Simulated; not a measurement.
The numbers below are computed, except where a source is named.
Dispersion coefficients C6 (hartree bohr^6) between ground-configuration atoms and ions, from the Casimir-Polder integral (3/pi) of alpha_A(iw) alpha_B(iw). Level of theory: scalar-relativistic Kohn-Sham, LB94 model potential, spin-unpolarised, spherical densities, finite nucleus; Fermi nuclear charge, rms radius of each element as measured or else 0.836 A^(1/3) + 0.57 fm (a radial shooting solver on a logarithmic mesh with Libxc functionals). Response by self-consistent Sternheimer equations with the Hartree and adiabatic LDA kernel, the relativistic mass of each level held fixed and spin-orbit coupling left out. For heavy and open-shell atoms this level of theory can miss by tens of per cent.

\begin{tabular}{lrrrrrrrr}
C6 & Ar & No & Fm3+ & Zr+ & Md2+ & Pa3+ & Zn & Cm2+ \\ \hline
Ar & 67.03 &  &  &  &  &  &  &  \\
No & 216.3 & 859.6 &  &  &  &  &  &  \\
Fm3+ & 52.41 & 154.3 & 47.22 &  &  &  &  &  \\
Zr+ & 138.0 & 536.3 & 98.67 & 335.5 &  &  &  &  \\
Md2+ & 61.53 & 185.8 & 54.14 & 118.6 & 62.34 &  &  &  \\
Pa3+ & 71.24 & 221.3 & 60.42 & 141.1 & 69.98 & 79.40 &  &  \\
Zn & 103.5 & 389.7 & 74.58 & 244.6 & 89.39 & 105.9 & 179.8 &  \\
Cm2+ & 74.87 & 234.9 & 63.64 & 149.5 & 73.72 & 83.57 & 112.0 & 88.04 \\
\end{tabular}

Static polarisabilities (bohr^3): Ar ([Ar]) 11.45, No ([Rn] 5f14 7s2) 72.83, Fm3+ ([Rn] 5f11) 6.715, Zr+ ([Kr] 4d2 5s1) 43.63, Md2+ ([Rn] 5f13) 8.647, Pa3+ ([Rn] 5f2) 11.66, Zn ([Ar] 3d10 4s2) 28.20, Cm2+ ([Rn] 5f8) 12.38. The combination rule 2 Ca Cb / ((alpha_b/alpha_a) Ca + (alpha_a/alpha_b) Cb) gives 109.8 for Zr+-Md2+, against 118.6 from the integral.

Time and hardware: 8 timed runs behind this took 0.3 to 1.4 s of wall time each (median 1.1 s), on one thread (processor not recorded).
